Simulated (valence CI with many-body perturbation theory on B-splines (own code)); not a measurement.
## Mc⁸³⁺: one-electron terms

Calculated by valence CI with perturbative core correlation (CI+MBPT): four valence electrons over a frozen Dirac-Fock core [Ar] 3d10, a basis of 11 s, 11 p, 10 d, 8 f, 5 g, 2 h functions for each j, with the one-electron correlation potential Σ1, the two-electron term Σ2, the three-electron term Σ3, Breit, model QED; selected CI, second order for the rest, scaled by the run's own slope (own B-spline code, finite nucleus).

The last digits are not significant, and no measured levels were compared; by estimate large intervals hold to a few tenths of a per cent, small ones and those within an open d or f shell to about a per cent. Among the levels kept, up to 480 cm⁻¹ of a level comes from second order outside the variational space, and about a tenth of that is noise between levels of different J, which matters for small intervals. The list stops below the first excitations out of the core. The start configuration was taken from a lighter ion of the sequence.

These are the spectroscopic orbitals of the CI (the correlating ones are not listed), shaped by the core and the other valence electrons. h is the expectation value of the core's Dirac-Fock operator, without the valence repulsion; Σ1 is computed up to l = 3 at one energy for each symmetry, that of its lowest orbital but kept below the first core excitation, so for empty shells it is not the orbital's own correlation shift; Breit and QED include the response of the core.

```
Orbital  h (hartree)  Σ1 (cm⁻¹)  Breit (cm⁻¹)  QED (cm⁻¹)  ⟨r⟩ (bohr)
  4s1/2      -326.39     -20617        106248       72302      0.2011
  5s1/2      -195.33      -7391         46829       33389      0.3378
  6s1/2      -129.86      -3589         24280       17914      0.5108
  7s1/2      -92.513      -2045         14400       10729      0.7191
  8s1/2      -69.222      -1284          9243        6927      0.9630
  9s1/2      -53.729       -861          6286        4729       1.243
  4p1/2      -318.55     -23567        165653       19285      0.1951
  5p1/2      -191.49      -8506         74079        8891      0.3340
  6p1/2      -127.73      -4178         38074        4812      0.5086
  7p1/2      -91.212      -2395         22729        2894      0.7187
  8p1/2      -68.373      -1509         14651        1874      0.9645
  9p1/2      -53.145      -1015          9994        1282       1.246
  4p3/2      -275.85     -15266         64789       18550      0.2279
  5p3/2      -171.13      -6333         30623        8989      0.3758
  6p3/2      -116.46      -3305         20289        5024      0.5594
  7p3/2      -84.341      -1960         12407        3088      0.7786
  8p3/2      -63.877      -1263          8137        2032       1.034
  9p3/2      -50.044       -863          5624        1407       1.324
  4d3/2      -264.76     -19451         62621        -814      0.2145
  5d3/2      -165.73      -7775         30053        -207      0.3655
  6d3/2      -113.44      -4011         16767       -64.4      0.5521
  7d3/2      -82.482      -2367         10291       -21.4      0.7743
  8d3/2      -62.653      -1521          6768        -6.5       1.032
  4d5/2       -257.3     -16771         40991        2056      0.2222
  5d5/2      -162.03      -6649         18844        1166      0.3750
  6d5/2      -111.34      -3428         10646         703      0.5635
  7d5/2      -81.173      -2025          6467         451      0.7875
  8d5/2      -61.784      -1304          4228         305       1.047
  4f5/2      -246.27     -17895         31275       -2199      0.1957
  5f5/2      -157.03      -5938         13267       -1046      0.3523
  6f5/2       -108.6      -2996          6916        -583      0.5436
  7f5/2      -79.507      -1772          4129        -358      0.7705
  4f7/2      -243.81     -15811         15902        -530      0.1992
  5f7/2       -155.7      -5304          6832        -202      0.3564
  6f7/2      -107.82      -2710          3702        -100      0.5484
  7f7/2      -79.008      -1616          2241       -57.4      0.7760
  5g7/2      -152.91                     2010        -335      0.3182
  6g7/2      -106.27                     1581        -221      0.5116
  7g7/2      -78.057                     1073        -147      0.7409
  5g9/2      -152.28                      530        69.5      0.3204
  6g9/2       -105.9                      418        17.8      0.5141
  7g9/2      -77.822                      272         4.3      0.7437
  6h9/2      -105.56                                           0.4592
 6h11/2      -105.33                                           0.4609
```

Among the shells of the start configuration 4s2 4p2, Σ1 is largest in size for 4p1/2, where it is 0.034 % of h.

Lowest root of each symmetry, sizes in configuration state functions:

```csv
J,Parity,Roots,Reference,Variational,Second order,Change by selected CI (cm⁻¹),Change by second order (cm⁻¹)
0,even,12,41,24128,88277,-14998,0
1,even,16,81,32000,235781,-12667,-62
2,even,23,117,31999,300140,-13056,-156
3,even,16,100,31999,304518,-18406,-187
4,even,11,85,31986,352951,-19397,-173
5,even,3,48,31996,210588,-13037,-53
6,even,1,24,19713,216349,-23143,-34
0,odd,9,44,23780,80764,-11100,-2
1,odd,22,117,31997,282071,-13127,-97
2,odd,28,149,31995,322777,-12184,-189
3,odd,26,143,31998,396677,-16574,-276
4,odd,18,114,32000,352588,-21629,-238
5,odd,8,76,31987,315080,-16121,-200
6,odd,2,41,26315,160653,-16430,-23
```

Cost: the calculation behind this needed 2.2 min (wall time) on one thread of Arm Neoverse V2. The host was shared with other jobs, which can slow a run.
